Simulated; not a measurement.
Values are calculated unless marked as measured or tabulated.
Isoelectronic series with 47 electrons, each ion in its NIST ground configuration. Level of theory: scalar-relativistic Kohn-Sham, BLYP, spin-polarised, spherical densities, finite nucleus; open shells are filled with parallel spins first (spin-orbit coupling, left out, can overturn this in heavy ions); Fermi nuclear charge, rms radius of each element as measured or else 0.836 A^(1/3) + 0.57 fm (a radial shooting solver on a logarithmic mesh with Libxc functionals). Total energies (hartree) and orbital eigenvalues (Ry) (* marks an orbital that is empty in some or all of the ions):

ion    configuration  E (hartree)     5s up*    4d down      4d up    4p down
Ag     [Kr] 4d10 5s1  -5316.51296   -0.34374   -0.52992   -0.54190   -4.29205
In2+   [Kr] 4d10 5s1  -5881.20839   -1.77837   -2.66238   -2.67961   -7.05087
Sb4+   [Kr] 4d10 5s1  -6478.50209   -3.71055   -5.54971   -5.57070  -10.59844
I6+    [Kr] 4d10 5s1  -7108.57744   -6.06815   -9.07218   -9.09644  -14.80185
Cs8+   [Kr] 4d10 5s1   -7771.7196   -8.82358  -13.18147  -13.20877  -19.61011
La10+  [Kr] 4d10 5s1   -8468.2700  -11.96352  -17.85254  -17.88275  -24.99858
Pr12+  [Kr] 4d10 5s1   -9198.6181  -15.48118  -23.07063  -23.10371  -30.95400
Pm14+  [Kr] 4d10 5s1   -9963.1829  -19.37333  -28.82639  -28.86230  -37.46900
Eu16+  [Kr] 4d10 4f1  -10762.8954  -23.31885  -34.38118  -34.47545  -43.76740
Tb18+  [Kr] 4d10 4f1  -11598.0102  -27.92871  -41.12009  -41.22078  -51.31818
Ho20+  [Kr] 4d10 4f1  -12468.8735  -32.91541  -48.38721  -48.49397  -59.42691
Tm22+  [Kr] 4d10 4f1  -13376.1675  -38.28136  -56.17962  -56.29219  -68.09311
Lu24+  [Kr] 4d10 4f1  -14320.4054  -44.02954  -64.49550  -64.61371  -77.31765
Ta26+  [Kr] 4d10 4f1  -15302.4141  -50.16432  -73.33370  -73.45742  -87.10219
Re28+  [Kr] 4d10 4f1  -16322.8022  -56.69022  -82.69366  -82.82279  -97.44918
Ir30+  [Kr] 4d10 4f1  -17382.3497  -63.61275  -92.57523  -92.70971  -108.3616
Au32+  [Kr] 4d10 4f1  -18481.8951  -70.93808  -102.9786  -103.1183  -119.8429
Tl34+  [Kr] 4d10 4f1  -19622.3228  -78.67304  -113.9041  -114.0492  -131.8971
Bi36+  [Kr] 4d10 4f1  -20804.5855  -86.82518  -125.3526  -125.5028  -144.5282
At38+  [Kr] 4d10 4f1  -22029.7854  -95.40305  -137.3247  -137.4802  -157.7410
Fr40+  [Kr] 4d10 4f1  -23298.6268  -104.4144  -149.8217  -149.9824  -171.5405
Ac42+  [Kr] 4d10 4f1  -24613.1385  -113.8720  -162.8445  -163.0103  -185.9317
Pa44+  [Kr] 4d10 4f1  -25974.0186  -123.7848  -176.3945  -176.5655  -200.9204

Cost: 23 timed runs behind this needed 0.23 to 0.33 s of wall time each (median 0.28 s), on one thread (processor not recorded).
